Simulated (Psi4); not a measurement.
The aim was a calculation of C₄H₁₂Ge (SMILES [CH3][Ge]([CH3])([CH3])[CH3]), singlet, geometry from GFN2-xTB with Psi4 1.11 with TPSS/3-21G.

The Psi4 input:
```
memory 2 GB

molecule mol {
0 1
C    -0.23947062   -1.06595218   -1.65989926
Ge    0.00000000    0.00000000   -0.00000000
C    -0.06719706    1.93648478   -0.44088209
C    -1.45232338   -0.43786460    1.28370447
C     1.75899106   -0.43266800    0.81707688
H    -1.19574845   -0.84621800   -2.12542525
H    -0.20636169   -2.12977053   -1.44389199
H     0.54406792   -0.84340260   -2.37823336
H     0.06161749    2.54065356    0.45234337
H    -1.02110312    2.19755474   -0.88962537
H     0,71871324    2.20037014   -1.14243348
H    -2.42529904   -0.20948328    0.85870428
H    -1.43591229   -1.49303582    1.54023754
H    -1.34257843    0.13361553    2.20067303
H     1.81961363   -1.48776767    1.06718570
H     2.57004324   -0.20139974    0.13284433
H     1.91294749    0.13888367    1.72762118
}

set basis 3-21g
set reference rks

energy('tpss')
print_variables()
```

The log (banner, timings and long lists left out):

```
Traceback (most recent call last):
  File "psi4", line 375, in <module>
  File "<string>", line 15, in <module>
  File "site-packages/psi4/driver/molutil.py", line 285, in geometry
  File "site-packages/qcelemental/molparse/from_string.py", line 263, in from_string
  File "site-packages/qcelemental/molparse/from_string.py", line 237, in from_string
  File "site-packages/qcelemental/molparse/from_string.py", line 218, in parse_as_psi4_ish

qcelemental.exceptions.MoleculeFormatError: Unprocessable Molecule remnants under [psi4, xyz, xyz+, psi4+]:
H     0,71871324    2.20037014   -1.14243348

Printing out the relevant lines from the Psithon --> Python processed input file:
    from psi4.driver.wrapper_database import database, db, DB_RGT, DB_RXN
    from psi4.driver.wrapper_autofrag import auto_fragments
    psi4_io = core.IOManager.shared_object()
    core.set_memory_bytes(2000000000)

--> mol = geometry("""
    0 1
    C    -0.23947062   -1.06595218   -1.65989926
    Ge    0.00000000    0.00000000   -0.00000000
    C    -0.06719706    1.93648478   -0.44088209
    C    -1.45232338   -0.43786460    1.28370447

!------------------------------------------------------------------!
!                                                                  !
!  Unprocessable Molecule remnants under [psi4, xyz, xyz+, psi4+]: !
! H     0,71871324    2.20037014   -1.14243348                     !
!                                                                  !
!------------------------------------------------------------------!
```

Q: Diagnose this run.

A: A coordinate of atom 11 has a decimal comma. The program stops before any SCF cycle: `qcelemental.exceptions.MoleculeFormatError: Unprocessable Molecule remnants under [psi4, xyz, xyz+, psi4+]:`. Mend: use a decimal point.
```diff
 0 1
-C    -0.23947062   -1.06595218   -1.65989926
-Ge    0.00000000    0.00000000   -0.00000000
-C    -0.06719706    1.93648478   -0.44088209
-C    -1.45232338   -0.43786460    1.28370447
-C     1.75899106   -0.43266800    0.81707688
-H    -1.19574845   -0.84621800   -2.12542525
-H    -0.20636169   -2.12977053   -1.44389199
-H     0.54406792   -0.84340260   -2.37823336
-H     0.06161749    2.54065356    0.45234337
-H    -1.02110312    2.19755474   -0.88962537
-H     0,71871324    2.20037014   -1.14243348
-H    -2.42529904   -0.20948328    0.85870428
-H    -1.43591229   -1.49303582    1.54023754
-H    -1.34257843    0.13361553    2.20067303
-H     1.81961363   -1.48776767    1.06718570
-H     2.57004324   -0.20139974    0.13284433
-H     1.91294749    0.13888367    1.72762118
+  C    -0.239471   -1.065952   -1.659899
+  Ge    0.000000    0.000000   -0.000000
+  C    -0.067197    1.936485   -0.440882
+  C    -1.452323   -0.437865    1.283704
+  C     1.758991   -0.432668    0.817077
+  H    -1.195748   -0.846218   -2.125425
+  H    -0.206362   -2.129771   -1.443892
+  H     0.544068   -0.843403   -2.378233
+  H     0.061617    2.540654    0.452343
+  H    -1.021103    2.197555   -0.889625
+  H     0.718713    2.200370   -1.142433
+  H    -2.425299   -0.209483    0.858704
+  H    -1.435912   -1.493036    1.540238
+  H    -1.342578    0.133616    2.200673
+  H     1.819614   -1.487768    1.067186
+  H     2.570043   -0.201400    0.132844
+  H     1.912947    0.138884    1.727621
 }
```
The mended run converges to -2225.79018 Eh.
